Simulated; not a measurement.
A set of 12 reactions (ligand exchange), with CCSD(T)/CBS values in kJ/mol:

```json
{"reaction": "`BC1(O)CC1` + `C=C(S)Cl` → `BSC(=C)Cl` + `OC1CC1`", "ΔE": "-70.3"}
{"reaction": "`Cl[SiH2][S][GeH3]` + NH₃ → `[NH2][GeH3]` + `S[SiH2]Cl`", "ΔE": "54.0"}
{"reaction": "`[Ag][I]` + CH₃SH → `C[S][Ag]` + HI", "ΔE": "101.8"}
{"reaction": "`NBCF` + HI → `FCBI` + NH₃", "ΔE": "71.5"}
{"reaction": "`C[Si@@H](Cl)S[Si@@H](F)Cl` + `BCS` → `BCS[SiH](F)Cl` + `C[SiH](S)Cl`", "ΔE": "-22.1"}
{"reaction": "`[Ag][I]` + `[SiH3]N[SiH3]` → `[SiH3][N]([SiH3])[Ag]` + HI", "ΔE": "180.8"}
{"reaction": "`BN([SiH3])C=C` + `N=C=C(O)F` → `OC(F)=C=N[SiH3]` + `BNC=C`", "ΔE": "-15.6"}
{"reaction": "`[OH][SnH2][SH]` + CH₃OH → `C[O][SnH2][SH]` + H₂O", "ΔE": "3.1"}
{"reaction": "`[SiH3][Al]1[CH2][O]1` + HCl → `[Cl][Al]1[CH2][O]1` + SiH₄", "ΔE": "-135.3"}
{"reaction": "`C[Si](C)(C)F` + HCl → `C[Si](C)(C)Cl` + H–F", "ΔE": "34.3"}
{"reaction": "`O=C[CH2][GeH3]` + `N[SiH](F)F` → `F[SiH](F)[NH][GeH3]` + `CC=O`", "ΔE": "-19.2"}
{"reaction": "`[OH][Ti]([SH])([Cl])[Cl]` + NH₃ → `[NH2][Ti]([OH])([Cl])[Cl]` + H₂S", "ΔE": "19.5"}
```

Gas-phase electronic energies from the program, PBE0-D4/def2-TZVP geometries. CBS: MP2 limit from def2 TZ/QZ plus the TZ coupled-cluster correction, frozen cores. This one scheme is used for every species. Functionals use def2-TZVPP. B3LYP here is the variant with VWN-RPA as its local correlation; programs differ in this. def2 core potentials past Kr. For Ag, Ge, I, Sn, Ti outer-core shells are correlated without core-valence functions, which leaves a few kJ/mol of doubt a bond. Scalar relativity is left out up to krypton. One conformer a species, not always the lowest. Close contacts that the SMILES don't draw, and that count in the energies: S···B 2.11 Å in `BCS[SiH](F)Cl`.

(1) Give the mean, mean absolute and largest difference (level minus CCSD(T)/CBS, kJ/mol) for: PBE0-D4, ωB97M-V, B2PLYP, PBE, PBE0, B3LYP, HF/def2-TZVPP, SCS-MP2/def2-TZVPP, CCSD/def2-TZVPP, CCSD(T)/def2-TZVPP, HF/def2-QZVPP, MP2/def2-QZVPP, MP2/CBS(def2), CCSD/CBS(def2). (Best estimate.)

The largest T1 diagnostic in the set is 0.026, for `[OH][Ti]([SH])([Cl])[Cl]` (customary mark 0.02).

CCSD(T)/CBS is a level of theory with its own doubt, and the functionals carry their triple-zeta basis error, so these figures describe this set and don't rank the functionals.

Answers

(1) The calculation gave: 
| level | mean | mean absolute | largest |
| --- | --- | --- | --- |
| PBE0-D4 | 1.0 | 4.4 | 12.5 |
| ωB97M-V | 0.8 | 3.5 | 10.5 |
| B2PLYP | -0.5 | 5.7 | -10.3 |
| PBE | -0.3 | 8.7 | -20.2 |
| PBE0 | 1.4 | 4.9 | 11.8 |
| B3LYP | 0.4 | 7.7 | -15.8 |
| HF/def2-TZVPP | 4.2 | 22.2 | 41.7 |
| SCS-MP2/def2-TZVPP | -2.7 | 5.0 | -15.7 |
| CCSD/def2-TZVPP | -1.2 | 5.1 | -9.5 |
| CCSD(T)/def2-TZVPP | -1.9 | 4.1 | -17.7 |
| HF/def2-QZVPP | 4.1 | 22.0 | 40.3 |
| MP2/def2-QZVPP | -2.0 | 4.7 | -10.3 |
| MP2/CBS(def2) | -1.2 | 4.7 | -11.0 |
| CCSD/CBS(def2) | 0.7 | 4.2 | -8.4 |

Wall times of runs on species here (2 to 14 atoms): PBE0-D4/def2-TZVPP single point (42 runs), 0.15 to 6 s each on 2 to 4 threads, plus one NVIDIA H100 GPU for 2 of the runs; B97M-V/def2-TZVPP single point (36 runs), 0.45 to 16 s each on 2 to 4 threads, plus one NVIDIA H100 GPU for one of the runs; wB97M-V/def2-TZVPP single point (42 runs), 0.55 to 18 s each on 2 to 4 threads, plus one NVIDIA H100 GPU for 2 of the runs; MP2/def2-QZVPP single point (28 runs), 4 to 41 s each on 2 to 4 threads, plus one NVIDIA H100 GPU for 3 of the runs; CCSD(T)/def2-TZVPP single point (42 runs), 0.25 s to 16 min each on 2 to 4 threads, plus one NVIDIA H100 GPU for 6 of the runs; PBE0-D4/def2-TZVP vibrational analysis (36 runs), 0.8 s to 4.7 min each on 2 to 4 threads, plus one NVIDIA H100 GPU for one of the runs. They ran on various AMD EPYC, Arm Neoverse and Intel Xeon processors (where recorded). Some hosts and some GPUs were shared with other jobs. The program was a development build.
